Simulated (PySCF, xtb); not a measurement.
B(H)3(CO) (CH3BO), SMILES B.[C-]#[O+] (of its parts, which are bonded in the computed structure), neutral, multiplicity 1.

Harmonic wavenumbers (cm⁻¹) from GFN2-xTB (xtb 6.7.1) at its own minimum, in rising order: 195, 196, 756, 757, 886, 1097, 1098, 1106, 2129, 2458, 2462, 2468.

Q: What does PBE-D3(BJ)/def2-TZVP in PySCF give at its own minimum? (Estimate from the structure and the level; the computed values follow.)

A: 289, 289, 776, 776, 796, 1041, 1052, 1052, 2134, 2408, 2483, 2483. Paired by order, the mean absolute difference is 47 cm⁻¹ and the zero-point energies are 22.3 and 22.3 kcal/mol.
